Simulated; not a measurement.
Br23+, 12 electrons, occupied as [Ne] 3s2 (the NIST ground configuration).

All-electron calculation, Dirac Kohn-Sham, PBE, spin-unpolarised, spherical densities, finite nucleus; Fermi nuclear charge, rms radius 4.1629 fm. Program: a radial shooting solver on a logarithmic mesh with Libxc functionals.

Energy parts (hartree):
| part | energy |
|---|---|
| total | -2270.02356 |
| kinetic | 2335.81794 |
| electron-nucleus | -4937.58212 |
| Hartree | 392.05866 |
| exchange-correlation | -60.31804 |

Orbitals (lengths in bohr, moments of r in powers of bohr):
1s1/2: occ. 2; eigenvalue (hartree) -528.0944; <r^4> 0.00001556
2s1/2: occ. 2; eigenvalue (hartree) -100.6349; <r^4> 0.002836
2p1/2: occ. 2; eigenvalue (hartree) -94.71615; <r^4> 0.001917
2p3/2: occ. 4; eigenvalue (hartree) -92.91125; <r^4> 0.002064
3s1/2: occ. 2; eigenvalue (hartree) -38.54153; <r^4> 0.08582
3p1/2: occ. 0; eigenvalue (hartree) -36.57464; <r^4> 0.07935
3p3/2: occ. 0; eigenvalue (hartree) -36.15296; <r^4> 0.08308
4s1/2: occ. 0; eigenvalue (hartree) -20.15679; <r^4> 0.9752

The highest occupied level is 3s1/2 at -1048.8 eV. Summed over all electrons, <r^2> = 0.7639 bohr^2, which gives a Langevin (diamagnetic) susceptibility term of -0.605 x 10^-6 cm^3/mol.

The run behind this needed 0.06 s on one thread (processor not recorded).
